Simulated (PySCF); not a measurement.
These compounds are isomers of formula C₅H₇ClO.

A. SMILES ClC1=CCCCO1
B. `CC(C)C(Cl)=C=O`
C. `CC1(C(=O)Cl)CC1`
D. SMILES ClCC1=CCOC1

Spectrum 1. ¹H NMR (300 MHz, computed): δ 2.47 (sept, 1H), 1.28 (d, 6H). ¹³C{¹H} NMR (computed): δ 218.6 (C), 68.5 (C), 32.6 (CH), 23.2 (CH3).

Spectrum 2. ¹H NMR (300 MHz, computed): δ 6.00 (t, 1H), 5.10 (m, 2H), 5.08 (s, 2H), 4.30 (s, 2H). ¹³C{¹H} NMR (computed): δ 145.1 (C), 134.9 (CH), 82.5 (CH2), 81.6 (CH2), 45.1 (CH2).

Spectrum 3. ¹H NMR (300 MHz, computed): δ 4.93 (t, 1H), 4.17 (m, 2H), 2.22 (m, 2H), 1.65 (m, 2H). ¹³C{¹H} NMR (computed): δ 156.7 (C), 101.4 (CH), 70.8 (CH2), 26.1 (CH2), 24.9 (CH2).

Spectrum 4. ¹H NMR (300 MHz, computed): δ 1.63 (m, 2H), 1.33 (s, 3H), 0.89 (m, 2H). ¹³C{¹H} NMR (computed): δ 186.7 (C), 30.3 (C), 22.5 (CH2), 21.9 (CH3).

PySCF 2.14.0 with density-fitted response routines calculation with geometry: GFN2-xTB and GIAO PBE0/pcSseg-1 shieldings; one averaged value for each set of equivalent atoms, non-relativistic Hamiltonian, a single conformation, in vacuum.

Chemical shifts δ = σref − σ; ¹H and ¹³C vs TMS, all at this level. Where no couplings were computed, multiplicities follow the n + 1 count of equivalent neighbours, and m marks all less simple cases (inequivalent or close neighbours, rings, F or P nearby). Shifts are as computed. Against solution values, carbons near 30 ppm lie about +3 ppm off and those near 130 ppm about +5 ppm; carbons on Cl a further +6 ppm. Of 1211 compounds with measured shifts, 218 miss one by over three times the rms of a fit or turn the order of signals round; such compounds aren't used in these exercises. Carbons bonded to Cl come out too deshielded.

Match each spectrum to its structure.

## Answers

1–B, 2–D, 3–A, 4–C.

- Spectrum 1 (B): 4 ¹³C signals; δC 32.6 is an allylic sp3 CH; δC 23.2 is a methyl carbon.
- Spectrum 2 (D): 5 ¹³C signals; δC 145.1 is a fully substituted alkene carbon; δC 134.9 is an alkene CH.
- Spectrum 3 (A): 5 ¹³C signals; δC 156.7 is an alkene carbon bearing oxygen; δC 101.4 is a β carbon of an enol-ether or enamine type C=C.
- Spectrum 4 (C): 4 ¹³C signals; δC 30.3 is a three-membered-ring carbon; δC 22.5 is a three-membered-ring carbon.

Run times: 4 timed runs behind this (PBE0/pcSseg-1 NMR shielding; inputs of 14 atoms) took 9.6 to 24 s of wall time each, on one thread of Arm Neoverse V1 or Intel Xeon Platinum 8488C (where recorded). Some hosts were shared with other jobs.
